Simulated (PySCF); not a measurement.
4-fluoro-2,3-dihydrofuran (C4H5FO), SMILES FC1=COCC1. Atoms are numbered in the order given.

```xyz
11

F     -0.0150    -2.1034     0.0000
C      0.0373    -0.7689     0.0000
C      1.1372    -0.0043     0.0000
O      0.8669     1.3317     0.0000
C     -0.5759     1.4828     0.0000
C     -1.2029     0.0694     0.0000
H      2.1897    -0.2867     0.0000
H     -0.8498     2.0673     0.8925
H     -0.8498     2.0673    -0.8925
H     -1.8320    -0.1226     0.8880
H     -1.8320    -0.1226    -0.8880
```
Charge 0, spin multiplicity 1.

Geometry optimised at r2SCAN-D4/def2-SVP. A frequency run showed that this geometry is not a minimum. One conformer was computed; it need not be the lowest.

Calculation: CAM-B3LYP/def2-TZVP (PySCF).

ESP charges are fitted to the potential on shells at 1.4 to 2.0 van der Waals radii. Atomic charges (e):

```tsv
atom	ESP fit	IAO	meta-Löwdin	Löwdin
F1	-0.23	-0.27	-0.27	0.18
C2	0.25	0.22	0.21	-0.33
C3	-0.18	0.00	0.03	-0.25
O4	-0.26	-0.37	-0.36	0.19
C5	-0.03	-0.04	0.01	-0.24
C6	-0.05	-0.29	-0.23	-0.23
H7	0.20	0.17	0.14	0.14
H8	0.10	0.15	0.12	0.13
H9	0.10	0.15	0.12	0.13
H10	0.06	0.15	0.12	0.14
H11	0.06	0.15	0.12	0.14
```

Computed Mayer and Wiberg (Löwdin basis) orders of the bonds:
| bond | Mayer | Wiberg |
|---|---|---|
| F1–C2 | 1.06 | 1.73 |
| C2–C3 | 1.79 | 1.92 |
| C3–O4 | 1.05 | 1.58 |
| O4–C5 | 0.93 | 1.34 |
| C2–C6 | 1.00 | 1.18 |
| C5–C6 | 0.97 | 1.18 |
| C3–H7 | 0.96 | 0.87 |
| C5–H8 | 0.97 | 0.89 |
| C5–H9 | 0.97 | 0.89 |
| C6–H10 | 0.95 | 0.85 |
| C6–H11 | 0.95 | 0.85 |
